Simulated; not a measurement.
A nudged elastic band was laid between two geometries of CH$_{11}$AlOSi$_{3}$ (17 atoms, charge 0, multiplicity 1).

All numbers below come from RKS PBE0-D4/STO-3G.

```yaml
movable_images: 7
climbing_image: yes
spring: 5.0 eV/Å²
optimiser: quadratic models (default)
start_path: IDPP
force_threshold: 0.05 eV/Å
iteration_limit: 24
end_points: relaxed
```

First end point:

```xyz
17
Properties=species:S:1:pos:R:3
Al -2.359 -0.768 1.431
O -1.378 0.152 0.435
Si -0.096 -0.438 -0.491
Si 0.894 -2.340 0.235
C 1.159 0.954 -0.598
Si 0.371 2.647 -0.682
H -3.495 -0.043 2.074
H -2.042 -2.219 1.627
H -0.592 -0.666 -1.838
H 2.171 -2.509 -0.419
H 1.140 -2.305 1.658
H 0.104 -3.515 -0.047
H 1.781 0.801 -1.486
H 1.837 0.924 0.260
H -0.631 2.690 -1.720
H -0.250 2.983 0.577
H 1.366 3.652 -0.974
```

Last end point:

```xyz
17
Properties=species:S:1:pos:R:3
Al -2.607 -0.901 0.729
O -1.465 0.109 0.040
Si 0.033 -0.371 -0.571
Si 0.839 -2.368 0.129
C 1.244 1.002 -0.155
Si 0.479 2.707 -0.235
H -3.893 -0.254 1.124
H -2.278 -2.351 0.915
H -0.081 -0.409 -2.020
H 2.229 -2.489 -0.246
H 0.767 -2.505 1.565
H 0.134 -3.483 -0.458
H 2.086 0.951 -0.852
H 1.664 0.851 0.844
H -0.471 2.888 0.835
H 1.498 3.722 -0.108
H -0.197 2.901 -1.495
```

(1) What changes between the two ends?

(2) What energy profile does the band end with?

(3) What is the geometry of the highest image?

(4) What are the harmonic wavenumbers there?

The band took 13 iterations and of the order of 10 core-minutes.

## Answers

(1) No bond is made or broken. The dihedral Si3–C5–Si6–H15 goes from -51 to 69°.

(2) The run converged. The highest image is number 4 of 0 to 8, 1.4 kcal/mol above the ends, which have the same energy within 2 meV. A vibrational analysis at the climbing image gives one clearly imaginary mode, 125i cm⁻¹: a first-order saddle point. Limits of this set-up: minimal basis.

```tsv
image	path coordinate (Å)	energy (kcal/mol)	dihedral Si3–C5–Si6–H15 (°)
0	0.00	0.0	-51
1	0.67	0.0	-48
2	1.33	0.5	-31
3	2.00	1.2	-13
4	2.66	1.4	6
5	3.46	1.0	29
6	4.26	0.3	50
7	5.07	0.1	64
8	5.87	0.0	69
```

(3) 
```xyz
17
Properties=species:S:1:pos:R:3
Al -2.590 -1.012 0.943
O -1.487 0.072 0.304
Si -0.042 -0.355 -0.457
Si 0.868 -2.341 0.138
C 1.176 1.032 -0.120
Si 0.526 2.748 -0.510
H -3.851 -0.418 1.481
H -2.251 -2.471 0.963
H -0.280 -0.375 -1.891
H 2.245 -2.397 -0.293
H 0.858 -2.528 1.570
H 0.183 -3.464 -0.457
H 2.083 0.850 -0.705
H 1.483 0.998 0.929
H -0.870 2.716 -0.875
H 0.671 3.619 0.632
H 1.260 3.324 -1.612
```

(4) 125i, 6, 50, 98, 109, 134, 186, 204, 276, 290, 514, 590, 605, 632, 651, 674, 687, 709, 815, 839, 912, 938, 957, 989, 1056, 1088, 1119, 1134, 1138, 1139, 1140, 1242, 1315, 1690, 2501, 2558, 2627, 2671, 2679, 2724, 2727, 2731, 2732, 3394, 3504 cm⁻¹.

The run took 9.6 min on 1 CPU thread of a shared host.
